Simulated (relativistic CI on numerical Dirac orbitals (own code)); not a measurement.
## Inner-shell lines of Cn C

Method of calculation: Dirac-Coulomb-Breit CI, separate exchange-only KLI orbitals for each configuration, a model potential for QED, valence Slater integrals scaled by 0.9 (own radial code, finite nucleus).

CI space (outside the closed core 1s2 2s2): 2p6 3s2 3p, 2p5 3s2 3p 3d, 2p5 3s2 3p 4s, 2p5 3s2 3p 4d, 2p5 3s 3p2 4s, 2p6 3s 3p2. Levels of other configurations are missing.

The table holds the strongest lines. The upper levels have an inner-shell vacancy. Auger decay, open to those above the ionisation limit, is not computed, and radiative decays to configurations outside the model are missing too. Absolute energies can be off by a few tenths of a per cent, and at this charge the scaling can make term splittings too narrow, so close lines can change order. LS names give the leading component, which can be well under half, for lower levels too. Brackets number the levels in order of energy.

```tsv
λ (Å)	Upper	Lower	A (s⁻¹)	gA (s⁻¹)
0.555826	2p5 3s2 3p 3d 2D_5/2 [47]	2p6 3s2 3p 2P°_3/2 [3]	5.40e+15	3.24e+16
0.555802	2p5 3s2 3p 3d 2P_1/2 [24]	2p6 3s2 3p 2P°_1/2 [1]	1.52e+16	3.04e+16
0.555613	2p5 3s2 3p 3d 2D_3/2 [25]	2p6 3s2 3p 2P°_1/2 [1]	1.50e+16	6.00e+16
0.555117	2p5 3s2 3p 3d 2D_5/2 [49]	2p6 3s2 3p 2P°_3/2 [3]	8.02e+15	4.81e+16
0.554989	2p5 3s2 3p 3d 2P_3/2 [50]	2p6 3s2 3p 2P°_3/2 [3]	1.43e+16	5.72e+16
0.55488	2p5 3s2 3p 3d 2S_1/2 [51]	2p6 3s2 3p 2P°_3/2 [3]	1.37e+16	2.74e+16
0.42504	2p5 3s2 3p 4d 2P_1/2 [74]	2p6 3s2 3p 2P°_1/2 [1]	5.16e+15	1.03e+16
0.425007	2p5 3s2 3p 4d 2D_3/2 [75]	2p6 3s2 3p 2P°_1/2 [1]	5.08e+15	2.03e+16
0.42468	2p5 3s2 3p 4d 2D_5/2 [127]	2p6 3s2 3p 2P°_3/2 [3]	2.10e+15	1.26e+16
0.424602	2p5 3s2 3p 4d 2P_3/2 [128]	2p6 3s2 3p 2P°_3/2 [3]	3.12e+15	1.25e+16
0.424386	2p5 3s2 3p 4d 2D_5/2 [133]	2p6 3s2 3p 2P°_3/2 [3]	2.16e+15	1.30e+16
0.37989	2p5 3s2 3p 3d 2D_3/2 [137]	2p6 3s2 3p 2P°_1/2 [1]	8.57e+15	3.43e+16
0.379486	2p5 3s2 3p 3d 2P_1/2 [138]	2p6 3s2 3p 2P°_1/2 [1]	1.08e+16	2.16e+16
0.379308	2p5 3s2 3p 3d 2P_3/2 [167]	2p6 3s2 3p 2P°_3/2 [3]	9.60e+15	3.84e+16
0.379211	2p5 3s2 3p 3d 2D_5/2 [168]	2p6 3s2 3p 2P°_3/2 [3]	1.04e+16	6.26e+16
0.379199	2p5 3s2 3p 3d 4P_1/2 [169]	2p6 3s2 3p 2P°_3/2 [3]	1.08e+16	2.17e+16
0.378706	2p5 3s2 3p 3d 2D_3/2 [139]	2p6 3s2 3p 2P°_1/2 [1]	2.21e+15	8.83e+15
0.311086	2p5 3s2 3p 4d 2D_3/2 [185]	2p6 3s2 3p 2P°_1/2 [1]	2.62e+15	1.05e+16
0.31061	2p5 3s2 3p 4d 2P_3/2 [214]	2p6 3s2 3p 2P°_3/2 [3]	3.70e+15	1.48e+16
0.310568	2p5 3s2 3p 4d 2D_5/2 [216]	2p6 3s2 3p 2P°_3/2 [3]	4.04e+15	2.42e+16
```

Run time: the calculation behind this took 1.4 s (wall time) on one thread (processor not recorded).
